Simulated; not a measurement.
One change: `[AlH2][O]CS[SiH3]` becomes `N[SiH2]CS[SiH3]`.

PBE0-D4/def2-TZVP geometries, multiplicity 1. Each molecule was computed in one conformer, which needn't be the lowest.

```tsv
property	`[AlH2][O]CS[SiH3]`
HOMO energy (B3LYP/def2-TZVPP) / eV	-7.35
HOMO energy (PBE0/def2-TZVPP) / eV	-7.54
HOMO energy (ωB97M-V/def2-TZVPP) / eV	-9.79
size of the dipole moment (B3LYP/def2-TZVPP) / D	2.92
size of the dipole moment (PBE/def2-TZVPP) / D	2.77
LUMO energy (ωB97M-V/def2-TZVPP) / eV	1.02
```

(1) Give the same properties after the change, and the shifts. (An estimate is asked.)

## Answers

(1) The calculation gave: 
```tsv
property	`N[SiH2]CS[SiH3]`	shift
HOMO energy (B3LYP/def2-TZVPP) / eV	-6.76	0.59
HOMO energy (PBE0/def2-TZVPP) / eV	-7.00	0.54
HOMO energy (ωB97M-V/def2-TZVPP) / eV	-9.20	0.59
size of the dipole moment (B3LYP/def2-TZVPP) / D	0.88	-2.04
size of the dipole moment (PBE/def2-TZVPP) / D	0.93	-1.84
LUMO energy (ωB97M-V/def2-TZVPP) / eV	1.70	0.68
```

With PBE0 the HOMO rises by 0.54 eV and the LUMO rises by 0.79 eV, so the gap widens by about 0.25 eV. PBE moves the HOMO by 0.37 eV and ωB97M-V by 0.59 eV. Dipoles are sizes alone; their direction can turn.

B3LYP here is the variant with VWN-RPA as its local correlation; programs differ in this.

Positive LUMOs are unbound, so they and the gaps depend on the basis.

Wall times of runs on species here (12 to 14 atoms): PBE0-D4/def2-TZVPP single point (2 runs), 1.6 to 4.9 s each on 2 to 4 threads, plus one NVIDIA H100 GPU for one of the runs; PBE0-D4/def2-TZVP relaxation (2 runs), 23 to 57 s each on 2 to 4 threads, plus one NVIDIA H100 GPU for one of the runs. They ran on AMD EPYC 7R13 or Arm Neoverse V1. The hosts and some GPUs were shared, so the times are rough. The program was a development build.
